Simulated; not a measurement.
Er IV, configuration [Kr] 4d10 4f12 5s2 5p5 (not the ground configuration). Calculated with a radial shooting solver on a logarithmic mesh with Libxc functionals: Dirac Kohn-Sham, PBE, spin-unpolarised, spherical densities, point nucleus; open shells fill j = l - 1/2 first.

Normalised radial functions P(r) = r R(r) (large component), r in bohr:

```
   r/bohr * 5s1/2 (the largest magnitude, 1.05, reaches the edge; | marks zero)
 0.001291                             | *
 0.001479                             | *
 0.001695                             | *
 0.001957                             | *
 0.002243                             | *
  0.00259                             |  *
 0.002967                             |  *
 0.003427                             |  *
 0.003926                             |  *
 0.004498                             |   *
 0.005195                             |   *
 0.005951                             |   *
 0.006873                             |   *
 0.007874                             |   *
 0.009021                             |   *
  0.01042                             |   *
  0.01194                             |   *
  0.01379                             |   *
  0.01579                             |  *
  0.01809                             | *
   0.0209                             |*
  0.02394                             *
  0.02765                            *|
  0.03168                          *  |
  0.03658                         *   |
  0.04191                        *    |
  0.04802                       *     |
  0.05546                      *      |
  0.06354                      *      |
  0.07338                        *    |
  0.08407                          *  |
  0.09631                             *
   0.1112                             |  *
   0.1274                             |     *
   0.1472                             |        *
   0.1686                             |         *
   0.1947                             |        *
   0.2231                             |    *
   0.2556                             *
   0.2952                       *     |
   0.3382                 *           |
   0.3906               *             |
   0.4475               *             |
   0.5127                    *        |
   0.5921                            *|
   0.6783                             |       *
   0.7834                             |                *
   0.8975                             |                      *
    1.028                             |                          *
    1.188                             |                          *
    1.361                             |                       *
    1.571                             |                   *
      1.8                             |             *
    2.079                             |        *
    2.382                             |     *
    2.729                             |  *
    3.151                             |*
    3.611                             |*
     4.17                             *
    4.777                             *
```

5s1/2: eigenvalue -80.251 eV, 4 radial nodes at r = 0.0246, 0.0976, 0.255, 0.603 bohr, <r> = 1.24 bohr, 90 % of the charge inside 1.79 bohr.

The run behind this took 0.19 s (wall time) on one thread (processor not recorded).
